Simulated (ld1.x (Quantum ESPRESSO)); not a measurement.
## Scattering properties, RRKJ potential for Es (Z = 99)

ld1.x (Quantum ESPRESSO) 7.5 input, shortened:

```
&input
   title='Es', zed=99., rel=1, dft='PZ', iswitch=3,
   config='[Rn] 5f11 6d0 7s1 7p0'
 /
 &inputp
   pseudotype=2, tm=.false., rho0=0.02, lloc=1,
   nlcc=.true., new_core_ps=.true., rcore=1.05
 /
4
6S  1  0   2.00   0.00  1.25  1.25  0.0
6D  3  2   0.00   0.00  2.35  2.35  0.0
5F  4  3  11.00   0.00  1.45  1.45  0.0
6P  2  1   6.00   0.00  2.20  2.20  0.0
 &test
   configts(1)='5f11 6s2 6p6 6d0 7s1 7p0'
 /
```

Occupied shells without a wave of their own: 7s. They enter only through the test configuration that unscreens the potential, and ld1.x also counts them in the model core charge.

The phase is arctan(r·u′/u) with u = r·R(r), unwrapped; energies in Ry, scanned from -7 to 5 Ry. A pole is an energy at which the radial function vanishes at the test radius. The pseudo phase is shifted by a multiple of π to meet the all-electron one at the reference energy, and phase errors are pseudo minus all-electron; the curves can meet again beyond the range given. Levels narrower than the energy grid can be missing from the lists of poles.

```json
{"channel": "s", "radius (bohr)": "2.55", "reference energy (Ry)": "-4.80", "poles, all-electron": "-4.69, 3.62", "poles, pseudo": "-4.69, 0.76, 4.81", "unbroken range about the reference energy with phases within 0.05 rad": "below -1.5", "phase error 1 Ry above the reference energy (rad)": "-0.002"}
{"channel": "p", "radius (bohr)": "2.55", "reference energy (Ry)": "-2.32", "poles, all-electron": "-1.86", "poles, pseudo": "-1.86, 4.85", "unbroken range about the reference energy with phases within 0.05 rad": "below 0.3", "phase error 1 Ry above the reference energy (rad)": "-0.005"}
{"channel": "d", "radius (bohr)": "2.55", "reference energy (Ry)": "-0.49", "poles, all-electron": "1.25", "poles, pseudo": "1.22", "unbroken range about the reference energy with phases within 0.05 rad": "below 3.4", "phase error 1 Ry above the reference energy (rad)": "-0.002"}
{"channel": "f", "radius (bohr)": "2.55", "reference energy (Ry)": "-0.84", "poles, all-electron": "-0.72", "poles, pseudo": "-0.72", "unbroken range about the reference energy with phases within 0.05 rad": "below 2.0", "phase error 1 Ry above the reference energy (rad)": "-0.002"}
```

The potential misses its own reference levels by up to 1.0 eV. ld1.x takes every shell without a wave as core, so the model core holds the 7s electrons as well and exchange and correlation see them twice. This cancels in the reference configuration, but the file is broken for other ones, and its errors say nothing about a proper core correction.

Phases in the s channel:

| E (Ry) | all-electron | pseudo |
| --- | --- | --- |
| -7.00 | 1.391 | 1.390 |
| -6.48 | 1.376 | 1.376 |
| -5.96 | 1.354 | 1.354 |
| -5.44 | 1.306 | 1.305 |
| -4.92 | 0.318 | 0.310 |
| -4.40 | -1.699 | -1.700 |
| -3.88 | -1.761 | -1.763 |
| -3.36 | -1.799 | -1.802 |
| -2.84 | -1.837 | -1.844 |
| -2.32 | -1.886 | -1.899 |
| -1.80 | -1.957 | -1.985 |
| -1.28 | -2.076 | -2.155 |
| -0.76 | -2.317 | -2.629 |
| -0.24 | -2.904 | -3.833 |
| 0.28 | -3.797 | -4.463 |
| 0.80 | -4.258 | -4.730 |
| 1.32 | -4.453 | -5.066 |
| 1.84 | -4.556 | -6.719 |
| 2.36 | -4.619 | -7.515 |
| 2.88 | -4.664 | -7.678 |
| 3.40 | -4.699 | -7.753 |
| 3.92 | -4.729 | -7.800 |
| 4.44 | -4.755 | -7.834 |
| 4.96 | -4.782 | -7.861 |

Cost: the run behind this took 2.9 s (wall time) on one thread (processor not recorded).
